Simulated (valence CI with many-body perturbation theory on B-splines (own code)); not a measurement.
Questions on Rf XCVIII

Calculated by configuration interaction combined with many-body perturbation theory (CI+MBPT): five valence electrons over a frozen Dirac-Fock core [He], radial functions for each j: 9 s, 9 p, 8 d, 6 f, 3 g, 1 h, with the one-electron correlation potential Σ1 (screened to all orders), the two-electron term Σ2, the three-electron term Σ3, Breit, model QED; selected single and double excitations, second order for the rest (own B-spline code, finite nucleus).

No measured spectrum was set against this ion. As an estimate, large intervals hold to a few tenths of a per cent, small ones and those within an open d or f shell to about a per cent. Among the levels kept, up to 1500 cm⁻¹ of a level comes from second order outside the variational space, and about a tenth of that is noise between levels of different J, which matters for small intervals.

Levels are named by their leading jj configuration (3d3/2^4 stands for four electrons in 3d with j = 3/2), which in mixed levels can hold well under half, so a name can repeat and another be missing.

Rates and lifetimes use the calculated energies. Strong lines usually hold to 10 to 20 %, long lifetimes can be off by a factor of two.

Q: What is the ground level?

A: (2s^2 2p1/2^2 2p3/2) J=3/2, composition 50 % 2s²2p³ ²P° + 28 % 2s²2p³ ²D° + 23 % 2s²2p³ ⁴S°, g = 1.264.

Q: How well does LS coupling describe the low levels?

A: Among the lowest 20 levels the leading LS term, summed over configurations, holds 64 % on average. For single configurations the figures are 64 % in LS and 100 % in jj coupling. Terms mix most in the J = 3/2 level at 19218 eV, where the leading one holds 36 %.

Q: Where does the other parity begin?

A: At (2s 2p1/2^2 2p3/2^2) J=5/2, 8003 eV.

Q: Name the longest-lived excited levels whose lifetime is computed, and their main decay.

A: (2s^2 2p1/2 2p3/2^2) J=5/2 at 7416 eV lives 1.57 ps, mostly by M1 to (2s^2 2p1/2^2 2p3/2) J=3/2.

Q: What is the ionisation energy?

A: 34614 eV; NIST lists 34600 ± 400 eV (theoretical).

Timing: the run behind this took 2.9 min of wall time on one thread of Arm Neoverse V1. The host was shared with other jobs.
